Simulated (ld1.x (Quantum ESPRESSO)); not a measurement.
Building the PAW potential for O (Z = 8) (revPBE, scalar-relativistic).

```json
{
 "Element": "O (Z = 8)",
 "Generator": "ld1.x (Quantum ESPRESSO) 7.5",
 "Type": "PAW",
 "Functional": "revPBE",
 "Relativity": "scalar-relativistic",
 "Frozen core": "[He]",
 "Valence charge": "6",
 "Reference configuration": "2s2 2p3.5 (charge +0.5)",
 "Partial waves": "2s (bound): rcut 0.70, rcutus 0.85 bohr; 2s channel at -1.25 Ry: rcut 0.70, rcutus 0.85 bohr; 2p (bound): rcut 2.30, rcutus 2.45 bohr; 2p channel at -0.55 Ry: rcut 2.30, rcutus 2.45 bohr; 3d channel at 0.5 Ry: rcut 2.10, rcutus 2.25 bohr; 3d channel at 3.15 Ry: rcut 2.10, rcutus 2.25 bohr",
 "Local potential": "all-electron potential smoothed inside 2.15 bohr (lloc = -1)",
 "Core correction": "Bessel-smoothed model core, default radius (core density twice the valence density)",
 "Augmentation charge": "PSQ, inside the norm-conserving radii"
}
```

(1) Estimate the cutoffs (Ry, on a coarse ladder) from which the occupation-weighted sum of valence levels, in a spherical-Bessel basis at the reference potential, stays within 10 and 1 mRy of its value at 400 Ry.

(2) What does a ghost test show?

(3) Is the overlap operator S = 1 + Σ q|β⟩⟨β| positive definite (Bessel basis up to 400 Ry)?

(4) Which valence shell sets the plane-wave cutoff?

## Answers

(1) 30 Ry and 50 Ry.

(2) No extra level below or beside the all-electron valence levels (s, p, d, f tested).

(3) Yes: its lowest eigenvalue is 0.14 (p channel).

(4) 2s: its level needs 45 Ry to come within 1 mRy, against 12 Ry for 2p.

Its largest configuration-test error is +189 meV (2s2 2p0). Test run stopped at test 6 of 7 (negative rho), 4 before it not solved. Not counted: 2s2 2p4.3 (solver errors, printed error -401 eV); 2s2 2p4 (solver errors, printed error -383 eV); 2s2 2p3 (solver errors, printed error -237 eV); 1 more.

Timing: the run behind this needed 3.9 s of wall time on one thread (processor not recorded).
